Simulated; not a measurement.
Consider the ligand exchange at a B–N bond: `NB(F)Cl` + `N=C=O` → `O=C=NB(F)Cl` + NH₃.

Calculated with an electronic-structure code (gas phase, PBE0-D4/def2-TZVP geometries, no zero-point term in ΔE). CBS: MP2 limit from def2 TZ/QZ plus the TZ coupled-cluster correction, frozen cores. This one scheme is used for every species. Functionals use def2-TZVPP. B3LYP here is the variant with VWN-RPA as its local correlation; programs differ in this. HSE06 is defined as in plane-wave codes. Each species was taken in one conformer, which may not be the lowest.

| level | ΔE (kJ/mol) | difference from CCSD(T)/CBS |
| --- | --- | --- |
| LDA (SPW92) | 26.8 | 6.6 |
| revPBE-D4 | 18.0 | -2.2 |
| BLYP-D4 | 18.0 | -2.2 |
| B97M-V | 15.3 | -4.9 |
| PBE0-D4 | 20.7 | 0.5 |
| B3LYP-D4 | 19.2 | -1.0 |
| r2SCANh-D4 | 20.5 | 0.3 |
| r2SCAN0-D4 | 20.9 | 0.7 |
| BHLYP-D4 | 19.7 | -0.5 |
| CAM-B3LYP-D4 | 22.5 | 2.3 |
| ωB97X-V | 22.0 | 1.8 |
| ωB97M-V | 21.9 | 1.7 |
| B2PLYP | 20.2 | 0.0 |
| PBE-QIDH | 20.7 | 0.5 |
| PBE | 21.5 | 1.3 |
| revPBE | 19.6 | -0.6 |
| BLYP | 20.4 | 0.2 |
| PBE0 | 22.1 | 1.9 |
| B3LYP | 21.3 | 1.1 |
| r2SCANh | 21.1 | 0.9 |
| r2SCAN0 | 21.5 | 1.3 |
| HSE06 | 21.9 | 1.7 |
| CAM-B3LYP | 24.0 | 3.8 |
| LC-ωPBE | 25.8 | 5.6 |
| RPA@PBE/def2-TZVPP | 19.2 | -1.0 |
| HF/def2-SVP | 19.4 | -0.8 |
| MP2/def2-SVP | 19.1 | -1.1 |
| CCSD/def2-SVP | 21.3 | 1.1 |
| CCSD(T)/def2-SVP | 20.5 | 0.3 |
| HF/def2-TZVPP | 19.1 | -1.1 |
| MP2/def2-TZVPP | 17.4 | -2.8 |
| SCS-MP2/def2-TZVPP | 18.2 | -2.0 |
| CCSD/def2-TZVPP | 20.3 | 0.1 |
| CCSD(T)/def2-TZVPP | 19.3 | -0.9 |
| HF/def2-QZVPP | 18.7 | -1.5 |
| MP2/def2-QZVPP | 17.7 | -2.5 |
| SCS-MP2/def2-QZVPP | 18.6 | -1.6 |
| HF/CBS(def2) | 18.7 | -1.5 |
| MP2/CBS(def2) | 18.2 | -2.0 |
| CCSD/CBS(def2) | 21.1 | 0.9 |
| CCSD(T)/CBS | 20.2 | 0 |

Largest T1 diagnostic among the species: 0.018.

Leaving LDA and LC-ωPBE aside and taking each functional with its dispersion term where it has one, the values spread over 7.2 kJ/mol, from B97M-V to CAM-B3LYP-D4. LDA lies +5.3 kJ/mol from PBE without D4.

CCSD(T)/CBS has its own doubt, a few kJ/mol and more with outer-core shells, so smaller differences from it don't rank the levels.

Wall-clock times of runs on species here (4 to 6 atoms): LC-wPBE/def2-TZVPP single point, 0.75 s; PBE0-D4/def2-TZVPP single point (4 runs), 0.46 to 4.7 s each; CAM-B3LYP-D4/def2-TZVPP single point (4 runs), 0.56 to 6 s each; B97M-V/def2-TZVPP single point (4 runs), 1.2 to 16 s each; PBE0-D4/def2-TZVP relaxation (4 runs), 2.4 to 94 s each; PBE0-D4/def2-TZVP vibrational analysis (4 runs), 7.5 s to 3.2 min each. They ran on 2 threads of AMD EPYC 7R13 (where recorded). Some hosts were shared, so the times are rough. The program was a development build.
